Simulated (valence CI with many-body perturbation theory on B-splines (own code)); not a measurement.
## Level structure of Mc LXXXV

Calculated by valence CI with perturbative core correlation (CI+MBPT): three valence electrons over a frozen Dirac-Fock core [Ar] 3d10, a basis of 11 s, 11 p, 9 d, 7 f, 5 g, 2 h, 1 i functions for each j, with the one-electron correlation potential Σ1 (screened to all orders), the two-electron term Σ2, the three-electron term Σ3, Breit, model QED; selected single and double excitations, second order for the rest (own B-spline code, finite nucleus).

The last digits are not significant, and no measured levels were compared; by estimate large intervals hold to a few tenths of a per cent, small ones and those within an open d or f shell to about a per cent. The start configuration was taken from a lighter ion of the sequence.

Levels 46 to 68 of 68, with energies above the lowest level, (4s^2 4p1/2) J=1/2. "Leading %" is the weight of the configuration and term that name the level; weights of strongly mixed levels are sums over their largest components and can fall short. In the jj column 3d3/2^4 stands for four electrons in 3d with j = 3/2. Lifetimes count E1, E2, E3, M1 and M2 decay at the calculated energies, and are blank where another channel may lead or the interval is too uncertain; long ones can be off by a factor of two.

```
No.  Configuration  Term    J  E (× 10³ cm⁻¹)  Leading %   Second component  Lifetime                 Leading jj
 46       4s.4p.4d   4F°  9/2           23826        100                      90.6 ps     4s 4p3/2 4d5/2 (100 %)
 47       4s.4p.4d   2D°  5/2           23990         45  40 % 4s.4p.4d 4P°   99.9 fs     4s 4p3/2 4d5/2 (100 %)
 48       4s.4p.4d   2F°  7/2           24060         49  38 % 4s.4p.4d 4D°    137 fs      4s 4p3/2 4d5/2 (99 %)
 49       4s.4p.4d   2D°  3/2           24085         46  35 % 4s.4p.4d 2P°    123 fs      4s 4p3/2 4d5/2 (99 %)
 50         4p2.4d    2F  5/2           24105         47     41 % 4p2.4d 4F   37.9 fs   4p1/2 4p3/2 4d3/2 (97 %)
 51         4p2.4d    4F  3/2           24142         42     25 % 4p2.4d 4D   28.1 fs  4p1/2 4p3/2 4d3/2 (100 %)
 52         4p2.4d    4D  1/2           24148         80     16 % 4p2.4d 2P   27.7 fs  4p1/2 4p3/2 4d3/2 (100 %)
 53       4s.4p.4d   2F°  7/2           24171         63  29 % 4s.4p.4d 4D°   22.5 fs     4s 4p3/2 4d5/2 (100 %)
 54         4p2.4d    2G  7/2           24203         57     25 % 4p2.4d 2F   28.6 fs   4p1/2 4p3/2 4d3/2 (99 %)
 55       4s.4p.4d   2P°  1/2           24244         82   9 % 4s.4p.4d 4D°    235 fs      4s 4p3/2 4d5/2 (99 %)
 56       4s.4p.4d   2P°  3/2           24297         72  11 % 4s.4p.4d 4P°   21.8 fs     4s 4p3/2 4d5/2 (100 %)
 57       4s.4p.4d   2D°  5/2           24340         60  23 % 4s.4p.4d 2F°   22.1 fs      4s 4p3/2 4d5/2 (99 %)
 58         4p2.4d    2D  3/2           24398         41     27 % 4p2.4d 2P   12.0 fs   4p1/2 4p3/2 4d3/2 (97 %)
 59         4p2.4d    2D  5/2           24410         37     18 % 4p2.4d 2F   12.8 fs   4p1/2 4p3/2 4d3/2 (96 %)
 60         4p2.4d    2P  1/2           24425         38     33 % 4p2.4d 4P   13.7 fs   4p1/2 4p3/2 4d3/2 (96 %)
 61         4s.4d2    4F  3/2           24966         71     24 % 4s.4d2 2D   11.1 fs          4s 4d3/2^2 (97 %)
 62         4s.4d2    4F  5/2           25070         35     28 % 4s.4d2 2F   9.68 fs          4s 4d3/2^2 (94 %)
 63         4s.4d2    4P  1/2           25172         46     35 % 4s.4d2 2S   10.3 fs          4s 4d3/2^2 (95 %)
 64         4p2.4d    4D  7/2           25720         49     34 % 4p2.4d 4F   29.8 fs   4p1/2 4p3/2 4d5/2 (99 %)
 65         4p2.4d    2G  9/2           25764         63     32 % 4p2.4d 4F   45.3 fs   4p1/2 4p3/2 4d5/2 (95 %)
 66         4p2.4d    2P  3/2           25818         50     22 % 4p2.4d 4P   31.9 fs   4p1/2 4p3/2 4d5/2 (98 %)
 67         4p2.4d    2D  5/2           25837         39     28 % 4p2.4d 2F   33.8 fs   4p1/2 4p3/2 4d5/2 (96 %)
 68         4p2.4d    4P  5/2           25964         46     27 % 4p2.4d 2D   29.0 fs   4p1/2 4p3/2 4d5/2 (98 %)
```

Time and hardware: the run behind this took 5.2 min on one thread of AMD EPYC 7R43 (Zen 3). The host was shared with other jobs, which can slow a run.
